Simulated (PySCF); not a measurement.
Electron correlation in Md⁷¹⁺ (mendelevium, charge +71)

Starting occupation: [Ar] 3d10 4s2. Calculation: PySCF 2.14, in an even-tempered Gaussian basis (17 s from 6.4 bohr⁻², ratio 2.6; 15 p from 8.3 bohr⁻², ratio 2.6; 10 d from 8.3 bohr⁻², ratio 2.6; 6 f from 8.5 bohr⁻², ratio 2.8); X2C-1e with screened-nucleus spin-orbit coupling, Gaussian nucleus. Frozen: [Ar]; 12 electrons correlated; the 84 highest virtual spinors left out.

MP2 pair energies summed by pair of shells (mhartree):

```json
{"pair": "3d3/2-3d5/2", "energy": "-192.91", "share (%)": "34.4"}
{"pair": "3d5/2-3d5/2", "energy": "-136.73", "share (%)": "24.4"}
{"pair": "4s1/2-4s1/2", "energy": "-65.81", "share (%)": "11.7"}
{"pair": "3d5/2-4s1/2", "energy": "-64.64", "share (%)": "11.5"}
{"pair": "3d3/2-3d3/2", "energy": "-59.33", "share (%)": "10.6"}
{"pair": "3d3/2-4s1/2", "energy": "-41.08", "share (%)": "7.3"}
```

Total MP2 correlation energy: -560.49 mhartree.

The virtual space was cut to 68 spinors, which keep -541.61 of the -560.49 mhartree of MP2 correlation.

| level | correlation energy (mhartree) |
| --- | --- |
| CCSD | -546.35 |
| (T) | -0.45 |
| CCSD(T) | -546.80 |

Diagnostics: T1 = 6.3e-05, largest double amplitude 0.058.

Cost of the coupled-cluster step: 88 s of wall time on 1 thread of Neoverse-V2 (shared host), for 12 occupied and 68 virtual spinors.

The coupled-cluster values are those of the cut space; adding the MP2 remainder, -18.88 mhartree, estimates the full space.

At this charge the one-electron X2C treatment keeps the bare 1/r₁₂, with no two-electron picture change or Breit term. The effect here is smaller than on the frozen 1s shell.
